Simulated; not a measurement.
Exchange energies: the exact (Fock) value of the Kohn-Sham orbitals and density-functional approximations, as 100 (|E| - |E exact|)/|E exact|, negative where the magnitude is too small. Species: Re+ [Xe] 4f14 5d5 6s1; Sb [Kr] 4d10 5s2 5p3; Se+ [Ar] 3d10 4s2 4p3; Am [Rn] 5f7 7s2; Ba [Xe] 6s2. Method: non-relativistic Kohn-Sham, LDA (Slater exchange, Perdew-Wang correlation), spin-polarised, spherical densities, point nucleus; computed with a radial shooting solver on a logarithmic mesh with Libxc functionals. Every spin shell is full or empty, so the densities are truly spherical. Functionals are evaluated on that one density, not self-consistently.

\begin{tabular}{lrrrrr}
functional & Re+ & Sb & Se+ & Am & Ba \\ \hline
exact (hartree) & -309.755 & -163.665 & -85.1421 & -454.658 & -188.973 \\
LDA & -3.81 & -4.81 & -5.57 & -3.50 & -4.63 \\
PBE & -0.24 & -0.42 & -0.32 & -0.32 & -0.41 \\
RPBE & -0.11 & -0.24 & -0.05 & -0.22 & -0.24 \\
PW91 & +0.16 & 0.00 & +0.11 & +0.05 & +0.01 \\
PW86 & -0.25 & -0.20 & +0.16 & -0.43 & -0.23 \\
OPTX & +1.93 & +1.25 & +0.92 & +2.10 & +1.34 \\
SOGGA & -1.75 & -2.26 & -2.50 & -1.67 & -2.18 \\
G96 & +0.57 & +0.35 & +0.41 & +0.49 & +0.37 \\
TPSS & -0.31 & -0.29 & 0.00 & -0.46 & -0.33 \\
revTPSS & -0.81 & -0.92 & -0.71 & -0.88 & -0.93 \\
SCAN & +0.15 & +0.17 & +0.31 & +0.02 & +0.13 \\
MVS & +0.14 & +0.07 & +0.09 & +0.04 & +0.04 \\
\end{tabular}

Time and hardware: 5 timed runs behind this took 0.2 to 0.37 s of wall time each (median 0.26 s), on one thread (processor not recorded).
